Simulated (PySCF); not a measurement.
This PySCF input asks for the NMR shieldings of SMILES C[N+]1(C)[BH2-][C@H](B(O)O)CC1, C$_{5}$H$_{15}$B$_{2}$NO$_{2}$; the geometry comes from GFN2-xTB.

```python
import basis_set_exchange as bse
import numpy as np
from pyscf import gto, dft
from pyscf.prop import nmr

atoms = """
C    -2.463934   -0.018046    0.890030
N    -1.172354   -0.005831    0.215267
C    -1.093660    1.168141   -0.650323
B     0.094616   -0.027025    1.259624
C     1.273565   -0.682385    0.285253
B     2.361478    0.390250   -0.096382
O     3.461099    0.529034    0.691562
O     2.162391    1.199759   -1.191762
C     0.513763   -1.279199   -0.918971
C    -0.968225   -1.231422   -0.564320
H    -2.550451    0.866161    1.518510
H    -2.534699   -0.895399    1.528744
H    -3.286015   -0.030216    0.167839
H    -1.279875    2.062045   -0.059365
H    -1.833185    1.109059   -1.454205
H    -0.095302    1.239970   -1.070265
H     0.278702    1.089513    1.628934
H    -0.211950   -0.756873    2.149806
H     1.754861   -1.487143    0.840439
H     4.053780    1.253653    0.484910
H     2.838560    1.862002   -1.341183
H     0.818246   -2.305886   -1.123520
H     0.705495   -0.696917   -1.820906
H    -1.625223   -1.252789   -1.442125
H    -1.212616   -2.076312    0.081543
"""
names = dict.fromkeys(["C", "N", "B", "O", "H"], "pcSseg-1")
basis = {el: gto.basis.parse(bse.get_basis(n, elements=[el], fmt="nwchem")) for el, n in names.items()}
mol = gto.M(atom=atoms, basis=basis, charge=0, verbose=0)
mf = dft.RKS(mol, xc="PBE0")
mf.grids.level = 2
mf.grids.alignment = dft.numint.BLKSIZE   # the property module wants whole blocks of grid points
mf.conv_tol = 1e-9
mf.kernel()

calc = nmr.RKS(mf)   # GIAO
C = mf.mo_coeff
Co = C[:, mf.mo_occ > 0]
resp = mf.gen_response(singlet=True, hermi=2)
def vind(x):   # induced exchange potential for any number of trial vectors
    d = np.einsum("pi,xij,qj->xpq", C, 2 * x.reshape(-1, C.shape[1], Co.shape[1]), Co, optimize=True)
    return np.einsum("xpq,pi,qj->xij", resp(d - d.transpose(0, 2, 1)), C, Co, optimize=True).ravel()
mo1, _ = nmr.rhf.solve_mo1(calc, with_cphf=vind)
sigma = calc.kernel(mo1)
for i, s in enumerate(sigma):   # ppm
    print("%2d %-2s %9.2f" % (i, mol.atom_pure_symbol(i), np.trace(s) / 3))
```

Question: What does it print?

Answer: 
```
 0 C     134.81
 1 N     199.42
 2 C     138.28
 3 B     108.66
 4 C     174.24
 5 B      68.03
 6 O     218.34
 7 O     221.31
 8 C     157.06
 9 C     119.26
10 H      28.86
11 H      29.12
12 H      29.37
13 H      29.44
14 H      30.10
15 H      27.40
16 H      29.55
17 H      29.33
18 H      30.56
19 H      28.83
20 H      29.09
21 H      29.68
22 H      29.47
23 H      29.30
24 H      28.80
```

These numbers come from an equivalent density-fitted implementation of the same equations, which agrees with the script to about 0.01 ppm for H and up to a few tenths of a ppm for heavy atoms, so last digits may differ.

Size and cost of the density-fitted run: 245 basis functions, 2.6 min wall time on 1 thread of an Intel Xeon, shared host; peak memory 1.2 GiB.
